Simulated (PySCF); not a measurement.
Give a PBE0-D3(BJ)/def2-SVP geometry of `FC(F)[C@@H]1[C@H](F)CC[C@@H]1F`.

Z-matrix in Å and degrees, rows numbered from 1:
```
F 
C   1  1.3538
F   2  1.3543  1  107.70
C   2  1.5074  1  109.63  3  -119.05
C   4  1.5249  2  114.65  1   -60.68
F   5  1.3822  4  108.95  2   -45.85
C   5  1.5262  4  104.30  2  -163.14
C   7  1.5431  5  106.32  4    22.32
C   4  1.5250  2  114.68  1   179.29
F   9  1.3813  4  109.06  2    46.23
H   2  1.1003  1  108.75  3   117.56
H   4  1.1037  2  107.14  1    59.41
H   5  1.1008  4  112.74  2    72.93
H   7  1.0988  5  108.69  4   144.69
H   7  1.0999  5  110.01  4   -98.32
H   8  1.0988  7  113.46  5   120.72
H   8  1.1001  7  111.21  5  -118.45
H   9  1.1009  4  112.74  2   -72.69
```

The C–C distances run from 1.507 Å (C2–C4, drawn single) to 1.543 Å (C7–C8, drawn single), a spread of 0.036 Å. Of the pairs four or more bonds apart, F10···H11 is among the closest relative to their van der Waals radii: 2.55 Å, 95 % of the sum of Bondi's values. The C–F distances run from 1.354 Å (F1–C2, drawn single) to 1.382 Å (C5–F6, drawn single), a spread of 0.028 Å. The 5-membered ring C4–C5–C7–C8–C9 has internal angles of 103.8° to 106.3° (sum 525°, against 540° for a flat polygon); it is puckered, 0.17 Å rms from its mean plane, widest ring torsion 38°.

Computed with PBE0-D3(BJ)/def2-SVP geometry optimisation, gas phase (PySCF 2.14.0).

Point group: Cs (tolerance 0.08 Å). No PBE0-D3(BJ)/def2-SVP frequencies stand behind this structure, so it isn't proved a minimum. The numbers are those of one conformer (F1–C2–C4–C5 -61°, C2–C4–C5–F6 -46°, C4–C5–C7–C8 22°, C5–C7–C8–C9 1°, C7–C8–C9–F10 93°).

Timing: the PBE0-D3(BJ)/def2-SVP geometry optimisation behind this (18 atoms in its input) needed 1.9 min of wall time on one thread of Intel Xeon 6975P-C, with a peak memory of 0.75 GiB. The host was shared with other jobs.
